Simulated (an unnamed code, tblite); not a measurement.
Forces on trans-[Ti(NCS)2(en)2]+ (C6H16N6S2Ti⁺) at its r2SCAN-D4/def2-SVP geometry. Charge 1, multiplicity 2.

The xTB rows come from tblite. Single mean-field runs in def2-TZVP are fitted with def2-universal-jkfit.

GFN1-xTB (tblite), largest force 0.70 eV/Å:

```xyz
31
positions Å, forces eV/Å
C     0.654    2.593   -1.750   -0.114   -0.395    0.265
C    -0.638   -2.589    1.762    0.103    0.392   -0.274
C    -2.105   -1.213   -1.868    0.051   -0.443    0.023
C    -2.695    0.123   -1.454   -0.095    0.434   -0.053
C     1.956    0.608    2.273   -0.193   -0.145    0.376
C     2.836    0.480    1.043    0.238    0.155   -0.345
N     0.388    1.614   -1.092   -0.018   -0.248    0.172
N    -0.389   -1.614    1.090    0.039    0.254   -0.155
N    -0.627   -1.121   -1.842    0.339    0.216    0.175
N    -2.191    0.480   -0.107    0.326   -0.067    0.286
N     0.614    1.085    1.863   -0.281    0.022   -0.335
N     2.195   -0.447    0.081   -0.382   -0.171   -0.125
S     1.000    3.871   -2.610   -0.155   -0.566    0.381
S    -0.962   -3.862    2.639    0.144    0.564   -0.389
Ti   -0.002    0.000   -0.002   -0.001   -0.001   -0.001
H    -0.297   -0.598   -2.660   -0.304   -0.227    0.067
H    -0.220   -2.056   -1.916   -0.341    0.180   -0.103
H    -2.489   -1.509   -2.859    0.275    0.144    0.115
H    -2.402   -1.997   -1.151    0.090    0.176   -0.099
H    -2.370    0.913   -2.151   -0.010   -0.157    0.154
H    -3.797    0.081   -1.491    0.231   -0.028    0.236
H    -2.674   -0.077    0.604   -0.100    0.135   -0.347
H    -2.410    1.458    0.096   -0.144   -0.291   -0.233
H     0.652    2.087    1.649    0.194   -0.229    0.241
H    -0.043    0.981    2.639    0.394    0.040   -0.048
H     2.429    1.276    3.012   -0.233    0.031   -0.233
H     1.826   -0.377    2.751   -0.006    0.173   -0.136
H     2.938    1.458    0.545   -0.075   -0.192    0.081
H     3.848    0.148    1.332   -0.273   -0.146   -0.117
H     2.311   -1.414    0.400    0.210    0.321    0.038
H     2.665   -0.385   -0.825    0.090    0.069    0.383
```

GFN2-xTB (tblite), largest force 1.35 eV/Å:

```
C -0.297 -1.097 0.737
C 0.277 1.092 -0.752
C 0.293 -0.426 0.022
C -0.017 0.489 0.170
C -0.410 -0.062 0.309
C 0.136 0.000 -0.499
N 0.260 0.900 -0.605
N -0.237 -0.894 0.623
N -0.029 0.068 0.111
N 0.112 -0.049 -0.054
N 0.024 -0.085 -0.098
N -0.106 0.067 0.041
S -0.141 -0.522 0.352
S 0.133 0.520 -0.358
Ti 0.002 0.000 0.001
H -0.094 0.122 -0.014
H -0.068 -0.071 0.059
H 0.117 0.125 0.117
H 0.051 0.180 -0.044
H 0.029 -0.162 0.099
H 0.178 -0.058 0.088
H -0.005 -0.144 -0.055
H 0.012 0.058 -0.099
H 0.129 0.021 -0.083
H 0.028 -0.098 0.055
H -0.093 -0.027 -0.183
H 0.019 0.113 -0.154
H -0.101 -0.132 0.098
H -0.202 -0.040 -0.021
H -0.029 0.001 0.152
H 0.029 0.110 -0.015
```

PBE-D4/def2-TZVP (unnamed code), largest force 0.28 eV/Å:

```
C -0.005 0.020 -0.016
C -0.001 -0.022 0.011
C -0.225 -0.153 -0.063
C -0.172 0.063 -0.211
C 0.174 -0.064 0.211
C 0.225 0.155 0.065
N 0.012 0.006 -0.003
N -0.007 -0.004 0.007
N 0.156 -0.032 -0.060
N -0.015 0.063 0.157
N -0.141 0.094 0.018
N 0.001 -0.125 -0.116
S 0.010 0.028 -0.018
S -0.007 -0.028 0.020
Ti -0.002 0.000 -0.001
H 0.002 0.029 -0.029
H -0.001 -0.043 0.011
H 0.018 0.027 0.057
H 0.026 0.051 -0.046
H -0.019 -0.049 0.051
H 0.065 -0.008 0.000
H -0.017 -0.032 0.018
H -0.002 0.042 -0.014
H 0.014 0.035 -0.014
H -0.015 -0.025 0.034
H -0.020 -0.036 -0.050
H 0.002 0.066 -0.032
H -0.010 -0.068 0.028
H -0.062 0.018 -0.006
H 0.001 -0.032 0.025
H 0.019 0.025 -0.032
```

Wall time with 31 atoms in the input: PBE-D4/def2-TZVP single point in the unnamed code, 7.5 s on one NVIDIA H100 GPU, with 2 threads of AMD EPYC 7R13. The times give a sense of scale. The hosts and some GPUs were shared, so the times are rough. The unnamed code was a development build.
